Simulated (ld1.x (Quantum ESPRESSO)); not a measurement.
Plane-wave convergence, TM potential for Sr

```
Element                 : Sr
Generator               : ld1.x (Quantum ESPRESSO) 7.5
Type                    : norm-conserving Troullier–Martins (Kleinman–Bylander form)
Functional              : PBE
Relativity              : scalar-relativistic
Frozen core             : [Ar] 3d10
Valence charge          : 10
Reference configuration : 4s2 4p6 4d0 5s1 5p0 (charge +1)
Partial waves           : 4s (bound): rc 1.70 bohr; 4d (bound, empty): rc 3.40 bohr; 4f channel at 0.3 Ry: rc 3.25 bohr; 4p (bound): rc 2.30 bohr
Local potential         : the p channel
Core correction         : a·sin(br)/r model core inside 1.50 bohr
```

Occupied shells without a wave of their own: 5s. They enter only through the test configuration that unscreens the potential, and ld1.x also counts them in the model core charge.

The pseudo-atom Hamiltonian at the reference potential is diagonalised in spherical Bessel functions j_l(qr) that vanish at 20 bohr, with q² up to the cutoff. All-electron valence levels (Ry): 4s -3.4714, 5s -0.6136, 4d -0.4990, 4p -2.1398, 5p -0.3986.

**Question.** How do the lowest levels (Ry) of each channel move with the cutoff, and are there ghosts?

**Answer.**

```json
{"cutoff (Ry)": "8", "s #1": "-3.2395", "s #2": "-0.5850", "d #1": "-0.4552", "f #1": "-0.0821", "f #2": "0.0150", "p #1": "-2.0310", "p #2": "-0.3831", "Σ f·Δε (mRy)": "1154.7"}
{"cutoff (Ry)": "10", "s #1": "-3.2858", "s #2": "-0.5897", "d #1": "-0.4808", "f #1": "-0.0821", "f #2": "0.0149", "p #1": "-2.0970", "p #2": "-0.3936", "Σ f·Δε (mRy)": "661.1"}
{"cutoff (Ry)": "15", "s #1": "-3.3921", "s #2": "-0.6058", "d #1": "-0.4978", "f #1": "-0.0822", "f #2": "0.0147", "p #1": "-2.1385", "p #2": "-0.4026", "Σ f·Δε (mRy)": "183.6"}
{"cutoff (Ry)": "21", "s #1": "-3.4558", "s #2": "-0.6187", "d #1": "-0.4990", "f #1": "-0.0822", "f #2": "0.0147", "p #1": "-2.1395", "p #2": "-0.4032", "Σ f·Δε (mRy)": "37.2"}
{"cutoff (Ry)": "25", "s #1": "-3.4614", "s #2": "-0.6203", "d #1": "-0.4990", "f #1": "-0.0822", "f #2": "0.0147", "p #1": "-2.1396", "p #2": "-0.4033", "Σ f·Δε (mRy)": "23.8"}
{"cutoff (Ry)": "30", "s #1": "-3.4625", "s #2": "-0.6207", "d #1": "-0.4990", "f #1": "-0.0822", "f #2": "0.0147", "p #1": "-2.1397", "p #2": "-0.4033", "Σ f·Δε (mRy)": "20.2"}
{"cutoff (Ry)": "40", "s #1": "-3.4661", "s #2": "-0.6214", "d #1": "-0.4990", "f #1": "-0.0822", "f #2": "0.0147", "p #1": "-2.1398", "p #2": "-0.4033", "Σ f·Δε (mRy)": "12.0"}
{"cutoff (Ry)": "50", "s #1": "-3.4702", "s #2": "-0.6224", "d #1": "-0.4990", "f #1": "-0.0822", "f #2": "0.0147", "p #1": "-2.1398", "p #2": "-0.4033", "Σ f·Δε (mRy)": "2.7"}
{"cutoff (Ry)": "55", "s #1": "-3.4708", "s #2": "-0.6226", "d #1": "-0.4990", "f #1": "-0.0822", "f #2": "0.0147", "p #1": "-2.1398", "p #2": "-0.4033", "Σ f·Δε (mRy)": "1.3"}
{"cutoff (Ry)": "60", "s #1": "-3.4711", "s #2": "-0.6226", "d #1": "-0.4990", "f #1": "-0.0822", "f #2": "0.0147", "p #1": "-2.1398", "p #2": "-0.4033", "Σ f·Δε (mRy)": "0.8"}
{"cutoff (Ry)": "80", "s #1": "-3.4712", "s #2": "-0.6226", "d #1": "-0.4990", "f #1": "-0.0822", "f #2": "0.0147", "p #1": "-2.1398", "p #2": "-0.4033", "Σ f·Δε (mRy)": "0.5"}
{"cutoff (Ry)": "400", "s #1": "-3.4714", "s #2": "-0.6227", "d #1": "-0.4990", "f #1": "-0.0822", "f #2": "0.0147", "p #1": "-2.1398", "p #2": "-0.4033", "Σ f·Δε (mRy)": "0.0"}
```

Result: no extra level below or beside the all-electron valence levels (s, d, f, p tested); 10 mRy is reached at 45 Ry and 1 mRy at 60 Ry.

ld1.x takes every shell without a wave as core, so the model core holds the 5s electrons as well and exchange and correlation see them twice. This cancels in the reference configuration, but the file is broken for other ones, and its errors say nothing about a proper core correction.

Time and hardware: the calculation behind this took 1.5 s of wall time on one thread (processor not recorded).
